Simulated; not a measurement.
Results of a calculation; reference values are marked as such.
Coulomb parameter of the 6d shell of neutral hassium in the model configuration [Rn] 5f14 6d6.5 7s1.5, as a second difference U = [E(n + 0.25) + E(n - 0.25) - 2 E(n)] / (0.25)^2 with all orbitals relaxed. "Bare": the charge of the atom changes with n. "Screened": the 7s shell takes up the change at fixed total charge, which measures U(6d,6d) + U(7s,7s) - 2 U(6d,7s). Level of theory: scalar-relativistic Kohn-Sham, PBEsol, spin-unpolarised, spherical densities, point nucleus (a radial shooting solver on a logarithmic mesh with Libxc functionals).

| case | configuration | E - E(n) (eV) |
|---|---|---|
| start | [Rn] 5f14 6d6.5 7s1.5 | 0.000 |
| bare +0.25 | [Rn] 5f14 6d6.75 7s1.5 | -0.950 |
| bare -0.25 | [Rn] 5f14 6d6.25 7s1.5 | 1.450 |
| screened +0.25 | [Rn] 5f14 6d6.75 7s1.25 | 0.713 |
| screened -0.25 | [Rn] 5f14 6d6.25 7s1.75 | -0.693 |

U(bare) = 8.007 eV, U(screened by 7s) = 0.314 eV, against the Slater integral F0(6d,6d) = 11.727 eV with frozen orbitals. The step up makes a negative ion, whose loosely bound charge lowers the bare value.

Time and hardware: 5 timed runs behind this took 0.28 to 0.29 s of wall time each (median 0.29 s), on one thread (processor not recorded).
